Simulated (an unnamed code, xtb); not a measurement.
Species: B₂, charge 0, multiplicity 3. SMILES: B#B (formal notation; triplet B₂ has no triple bond)

Atoms: B1, B2. Bonds: B1-B2.

Optimised bond lengths (Å) and angles (degrees) at several levels: GFN-FF with xtb; HF/def2-TZVP with the unnamed code; PBE0/def2-TZVP with the unnamed code. The HF and PBE0 lengths belong to unrestricted, broken-symmetry solutions, not to a pure triplet: ⟨S²⟩ is 2.92 (HF) and 2.71 (PBE0) instead of 2, and the two atoms become inequivalent, with spurious dipoles of 0.46 and 0.14 D. GFN-FF is a force field and does not describe the spin state.

| coordinate | GFN-FF | HF/def2-TZVP | PBE0/def2-TZVP |
|---|---|---|---|
| B1-B2 | 1.544 | 1.530 | 1.562 |
